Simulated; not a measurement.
Reactions of CH$_{9}$GeNSi (`N[SiH2][CH2][GeH3]`).

Program: an electronic-structure code. Geometries: PBE0-D4/def2-TZVP. ΔE: electronic, gas phase. CCSD(T)/CBS is the MP2 limit (def2-TZVPP, def2-QZVPP) plus CCSD(T) − MP2 in def2-TZVPP, frozen cores. Elements past krypton have def2 core potentials. For Ge, In, Se outer-core shells are correlated without core-valence functions, which leaves a few kJ/mol of doubt a bond. Scalar relativity is left out up to krypton. One conformer a species, not always the lowest.

(1) Order these by ΔE at CCSD(T)/CBS, lowest first. (Estimate.)
A. `N[SiH2][CH2][GeH3]` + `BOCBS` → `N[SiH2]CBS` + `BO[CH2][GeH3]`
B. `N[SiH2][CH2][GeH3]` + `[NH2][GeH2][F]` → `[F][GeH2][NH][GeH3]` + `C[SiH2]N`
C. `N[SiH2][CH2][GeH3]` + `[F][InH][Cl]` → `[F][InH][GeH3]` + `N[SiH2]CCl`
D. `N[SiH2][CH2][GeH3]` + `N[Si](O)(F)F` → `N[SiH2]O[Si](N)(F)F` + `[CH3][GeH3]`
E. `N[SiH2][CH2][GeH3]` + `C[SeH]` → `C[Se][GeH3]` + `C[SiH2]N`
F. `N[SiH2][CH2][GeH3]` + `NB(O)F` → `NB(F)[O][GeH3]` + `C[SiH2]N`
G. `N[SiH2][CH2][GeH3]` + `COC#C[SiH3]` → `[SiH3]C#C[O][GeH3]` + `CC[SiH2]N`
H. `N[SiH2][CH2][GeH3]` + `S=C[SiH2][SeH]` → `N[SiH2][SiH2][SeH]` + `S=C[CH2][GeH3]`

Largest T1 diagnostic: 0.015, for `[F][InH][Cl]`.

Results:

(1) D (-122.4 kJ/mol), G (-75.7 kJ/mol), E (-62.6 kJ/mol), F (-40.6 kJ/mol), B (-14.3 kJ/mol), A (-0.8 kJ/mol), H (+18.0 kJ/mol), C (+122.9 kJ/mol).

Wall-clock times of runs on species here: PBE0-D4/def2-TZVP vibrational analysis (14 runs), 14 s to 3.1 min each. They ran on 2 to 4 threads of various AMD EPYC, Arm Neoverse and Intel Xeon processors (where recorded), plus one NVIDIA H100 GPU for one of the runs. Some shared hosts and GPUs; development build.
